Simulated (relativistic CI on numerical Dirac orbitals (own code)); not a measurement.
Radial Dirac CI calculation of Hf⁶⁹⁺.

Command:

```sh
python run_levels.py task.json out
```

Input:

```
atom Hf  Z=72  charge=69  electrons=3
nucleus A=180  rms_radius_fm=5.3470
hamiltonian dirac-coulomb  breit=on  qed=on  c_scale=1.25
orbitals kli  potential=per-configuration
slater_scale 1
correlation none
mixing on
grid step=0.0125 r_max=2
scf mixing=0.1 start=previous max_iterations=150 tolerance=2e-08 node_fill=0.05
configurations
  [He] 2s
end
```

Output:

```
SCF 1: [He] 2s
 iter      energy (Ha)   residual   last orbital (Ha)
    1     -6040.720574   1.43e+00   -648.81116
    2     -6041.198473   1.28e+00   -649.58751
    3     -6043.216592   7.80e-03   -656.52485
    4     -6043.216601   6.75e-03   -656.52279
    5     -6043.216634   5.07e-06   -656.50949
    6     -6043.216634   4.56e-06   -656.50949
    7     -6043.216634   9.17e-10   -656.50949
orbital energies (Ha): 1s -2644.2213  2s -656.5095
configuration averages (Ha): Dirac-Coulomb, Breit, QED
  2s                           -6043.216634    3.643555    7.058029
levels: no., configuration, term, J, E (cm-1), weight
   1 2s                     2S   1/2              0.0  1.00
lowest total energy -6032.515050 Ha
end: converged
```

Against the reference input this run has: speed of light × 1.25, start potential previous, SCF mixing 0.1. The reference run ends at -6215.819445 Ha with Breit and QED terms. With a changed speed of light or nuclear radius the levels are not those of the real ion, and the QED model is not rescaled.
